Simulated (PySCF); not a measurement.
RaH2 at several levels of theory

Computed with PySCF 2.14.0 (density fitting, no spin-orbit coupling) at the geometry relaxed with PBE0:

```xyz
3
RaH2 (singlet)
Ra    0.0000    0.0000   -0.2334
H     1.9158    0.0000    1.1526
H    -1.9158    0.0000    1.1526
```

| level | basis | state | HOMO (eV) | gap (eV) | charge on Ra1 (e) | dipole about the centre of mass (D) | largest force component (eV/Å) |
| --- | --- | --- | --- | --- | --- | --- | --- |
| PBE0 | Ra CRENBL with ECP78, H def2-SVP | singlet | -5.10 | 3.51 | 0.82 | 7.71 | 0.00 |
| M06-L | the same | singlet | -4.10 | 2.86 | 0.98 | 8.06 | 0.05 |
| BLYP | the same | singlet | -4.07 | 1.95 | 0.72 | 7.11 | 0.24 |

Charges are Mulliken's, which hang on the basis. The relaxation used the grid (50, 194), these runs (75, 302) or, all-electron (x2c bases, spin-free X2C Hamiltonian), (99, 590).

What does PBE0 with Ra CRENBL with ECP78, H def2-TZVP give here?

state singlet, HOMO (eV) -5.13, gap (eV) 3.53, charge on Ra1 (e) 0.94, dipole about the centre of mass (D) 7.78, largest force component (eV/Å) 0.01. Time: 1.3 s on 2 threads of Arm Neoverse V1 (shared host), from free ions and atoms.

In the first row's basis the gap widens with exact exchange: 1.9 to 2.9 eV for BLYP, M06-L (none); 3.5 eV for PBE0 (a fixed share).
